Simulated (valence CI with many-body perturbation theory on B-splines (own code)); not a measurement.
## Questions on Fr72+

Computed by relativistic CI+MBPT: five valence electrons over a frozen Dirac-Fock core [Ne], a basis of 9 s, 9 p, 8 d, 6 f, 3 g, 1 h functions for each j, with the one-electron correlation potential Σ1 (screened to all orders), the two-electron term Σ2, the three-electron term Σ3, Breit, model QED; selected single and double excitations, second order for the rest (own B-spline code, finite nucleus).

The last digits are not significant, and no measured levels were compared; by estimate large intervals hold to a few tenths of a per cent, small ones and those within an open d or f shell to about a per cent. Among the levels kept, up to 620 cm⁻¹ of a level comes from second order outside the variational space, and about a tenth of that is noise between levels of different J, which matters for small intervals.

Levels are named by their leading jj configuration (3d3/2^4 stands for four electrons in 3d with j = 3/2), which in mixed levels can hold well under half, so a name can repeat and another be missing.

Rates and lifetimes use the calculated energies. Strong lines usually hold to 10 to 20 %, long lifetimes can be off by a factor of two.

**Question.** What is the ground level?

**Answer.** (3s^2 3p1/2^2 3p3/2) J=3/2, composition 49 % 3s²3p³ ²P° + 27 % 3s²3p³ ²D° + 24 % 3s²3p³ ⁴S°, g = 1.325.

**Question.** Among levels below 1597.2 eV, which E1 lines absorb most strongly from the ground level?

**Answer.** to (3s^2 3p1/2 3p3/2 3d3/2) J=3/2 at 1.112 nm, f = 0.473; to (3s^2 3p1/2 3p3/2 3d3/2) J=5/2 at 1.130 nm, f = 0.347; to (3s^2 3p1/2 3p3/2 3d3/2) J=1/2 at 1.115 nm, f = 0.160.

**Question.** What are the static dipole polarisabilities of the lowest levels?

**Answer.** (3s^2 3p1/2^2 3p3/2) J=3/2 0.00116 (tensor 7.9e-05) bohr³, of which the core gives 2.09e-05.

**Question.** How well does LS coupling describe the low levels?

**Answer.** Among the lowest 20 levels the leading LS term, summed over configurations, holds 54 % on average. For single configurations the figures are 52 % in LS and 93 % in jj coupling. Terms mix most in the J = 3/2 level at 1050.3 eV, where the leading one holds 28 %.

**Question.** Name the longest-lived excited levels whose lifetime is computed, and their main decay.

**Answer.** (3s^2 3p1/2 3p3/2 3d5/2) J=9/2 at 1231.9 eV lives 8.60 ns, mostly by E2 to (3s^2 3p1/2^2 3d5/2) J=5/2; (3s^2 3p1/2 3p3/2^2) J=1/2 at 798.2 eV lives 410 ps, mostly by M1 to (3s^2 3p1/2^2 3p3/2) J=3/2; (3s^2 3p1/2 3p3/2^2) J=5/2 at 779.0 eV lives 396 ps, mostly by E1 to (3s^2 3p1/2^2 3d3/2) J=3/2.

The run behind this needed 2.7 min (wall time) on one thread of Arm Neoverse V2. The host was shared with other jobs, which can slow a run.
